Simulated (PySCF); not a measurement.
Isomers of C2H7F3OSi2. Level of theory: TDDFT PBE0/def2-SVPD, vertical, gas phase, core orbitals frozen in the response in PySCF 2.14.0, density-fitted response routines. Geometries: GFN2-xTB; one conformer of each isolated species. Triplets are in the Tamm–Dancoff approximation.

A. `O[Si@H](C[SiH3])C(F)(F)F`
B. `F[Si](F)(F)OCC[SiH3]`
C. `FCC(F)(F)[SiH2]O[SiH3]`
D. `FC(F)([SiH2]OC[SiH3])F`

Lowest singlet levels (six at most, fewer where fewer were computed) with oscillator strengths:

1. 6.88 eV (f 0.001); 7.17 eV (f 0.003); 7.76 eV (f 0.040); 7.88 eV (f 0.012); 7.95 eV (f 0.002); 8.18 eV (f 0.045); T1 6.55 eV
2. 8.18 eV (f 0.000); 8.32 eV (f 0.082); 8.62 eV (f 0.003); 8.68 eV (f 0.016); 8.73 eV (f 0.003); 8.77 eV (f 0.066); T1 7.84 eV
3. 6.40 eV (f 0.005); 7.24 eV (f 0.001); 7.45 eV (f 0.052); 7.46 eV (f 0.038); 7.91 eV (f 0.109); 8.11 eV (f 0.021); T1 6.11 eV
4. 7.46 eV (f 0.002); 7.65 eV (f 0.020); 8.03 eV (f 0.038); 8.11 eV (f 0.020); 8.35 eV (f 0.021); 8.54 eV (f 0.001); T1 7.06 eV

Question: Which spectrum belongs to which structure?

Answer: 1 = C, 2 = B, 3 = D, 4 = A.
- A: S1 at 7.46 eV, HOMO→LUMO (54%), HOMO-1→LUMO (43%); Löwdin shares by element: HOMO carbon 30%, silicon 16% or more, oxygen 13% (atoms not listed hold the other 42%); LUMO silicon 26% or more, oxygen 20%, hydrogen 17% or more (atoms not listed hold the other 38%); HOMO -9.02 and LUMO -0.21 eV.
- B: S1 at 8.18 eV, HOMO-1→LUMO (92%); Löwdin shares by element: HOMO carbon 35% or more, silicon 24% or more, oxygen 14%, hydrogen 6% or more (atoms not listed hold the other 21%); LUMO silicon 42%, carbon 10% or more, oxygen 6% (atoms not listed hold the other 42%); HOMO -9.45 and LUMO -0.04 eV; point group Cs, 1 of its 6 listed states under f = 0.0005.
- C: S1 at 6.88 eV, HOMO→LUMO (96%); Löwdin shares by element: HOMO carbon 21% or more, oxygen 17%, silicon 14% or more, fluorine 10% or more (atoms not listed hold the other 38%); LUMO silicon 42%, oxygen 10%, hydrogen 8% or more (atoms not listed hold the other 41%); HOMO -8.38 and LUMO -0.23 eV.
- D: S1 at 6.40 eV, HOMO→LUMO (98%); Löwdin shares by element: HOMO oxygen 38%, silicon 21%, carbon 21% or more (atoms not listed hold the other 19%); LUMO silicon 38%, carbon 10% or more, hydrogen 8% or more (atoms not listed hold the other 44%); HOMO -8.20 and LUMO -0.43 eV.

Run times: 4 timed runs behind this (TDDFT PBE0/def2-SVPD; inputs of 15 atoms) took 56 s to 2 min of wall time each, on one thread of Intel Xeon Platinum 8259CL or Intel Xeon at 2.5 GHz. The hosts were shared, so the times are rough.
